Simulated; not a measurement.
Results of a calculation; reference values are marked as such.
H, configuration 1s1 (the NIST ground configuration).

Code: a radial shooting solver on a logarithmic mesh with Libxc functionals. Model: non-relativistic Kohn-Sham, PBEsol, spin-polarised, spherical densities, point nucleus; open shells are filled with parallel spins first.

Energy parts (hartree):
| part | energy |
|---|---|
| total | -0.48872 |
| kinetic | 0.48210 |
| electron-nucleus | -0.98148 |
| Hartree | 0.30345 |
| exchange-correlation | -0.29279 |

Orbitals (lengths in bohr, moments of r in powers of bohr; r(max) is where P^2 peaks; r(90%) holds 90 % of the orbital's charge):
orbital,occ.,eigenvalue (hartree),r(max),<1/r>,<r^2>,r(90%)
1s up,1,-0.27163,1.001,0.9815,3.292,2.80

The highest occupied level is 1s up at -7.391 eV. The electron density at the nucleus is 0.315 e/bohr^3. The density falls to 0.001 e/bohr^3 at r = 2.92 bohr. Spin moment in Bohr magnetons: 1.

Run on one thread of a shared host, so times are rough (Arm Neoverse N1): 0.06 s of CPU time, 0.06 s wall, 13 iterations on 2496 mesh points.
